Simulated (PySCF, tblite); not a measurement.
Compound: C5H9Ge2N.
Numbering: `[N:1]#[C:2][CH:3]=[C:4]1[CH2:5][GeH2:6][GeH2:7][CH2:8]1` (hydrogens: H9 on C3; H10, H11 on C5; H12, H13 on Ge6; H14, H15 on Ge7; H16, H17 on C8)

Jobs on this species (17 atoms, 110 electrons) with PySCF (density fitting) and tblite. Hardware of each: an Arm Neoverse N1 with one thread, no GPU, shared host. Other jobs ran on the host; a repeat could differ by tens of per cent or more.

| level and settings | work | basis functions | SCF cycles | wall time |
| --- | --- | --- | --- | --- |
| GFN2-xTB | L-BFGS relaxation | – | – | – |
| GFN2-xTB | Hessian by finite differences | – | – | – |
| PBE0/pcSseg-1 | shieldings, ring-centre shieldings, charges and field gradients | 229 | 13 | 1.8 min |

Task: Fill in the missing figures.

Result: 
